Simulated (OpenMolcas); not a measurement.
Pd2+ (d8) in a complex was computed by CASSCF with the d shell active (OpenMolcas, ANO-RCC-VDZP on the metal). Its lowest spin-free states, and all those of the highest spin:

```
2S+1  Degeneracy  E (cm-1)
   3           2       0.0
   1           1      1098
   3           2      2396
   3           1      8561
   3           2      9606
   1           2     10087
   1           2     13380
   3           2     17333
   1           2     22407
   1           2     22629
   1           1     23601
   3           1     24452
```

Task: Is the site octahedral, tetrahedral or cube-like, axial, or of lower symmetry?

Result: The states with 2S+1 = 3 have orbital degeneracies 2, 2, 1, 2, 2, 1. There are pairs but no triples, so the site is axial: not cubic, but with a proper or improper axis of order three or more. The run had Pd2+ with 2 ligands (cyanide (C-bound)) in linear coordination (D∞h) at 2.08 Å. Ligand basis ANO-RCC-VDZP.

Without dynamic correlation the repulsion within the d shell is too large (B by tens of per cent), so at a given field states of lower spin stand too high. Real 4d8 and 5d8 ions are as a rule square planar and diamagnetic. The least metal-like active orbital is 71 % on the metal (Löwdin) and no ligand orbital is active, so the numbers are rough. Ligand-to-metal charge-transfer states are missing. With cyanide B can be far above the real value. With no ligand orbital active B as a rule stays too high, so bands that hang on it stand too high and its fall with covalency is understated. No π* orbital is active, which lowers the field, and the bond length is a model value, so 10Dq can be off either way by tens of per cent, and charge-transfer states below the high d-d states are missing. The distance lies 5 % over the 1.98 Å that this model takes as the normal distance (a Shannon-type radius plus a fixed donor radius); by an R⁻⁵ law this alone changes a d-shell field by about -22 %. No measured value stands beside these numbers; the geometry was imposed, not optimised, and the real ion may take another.

Time and hardware: the OpenMolcas run behind this (5 atoms in its input) needed 19 s of wall time on one thread of Arm Neoverse N1. The command was `OMP_NUM_THREADS=1 MOLCAS_MEM=2457 MOLCAS_PROJECT=a pymolcas a.inp > a.log`. The host was shared, so the time is rough.
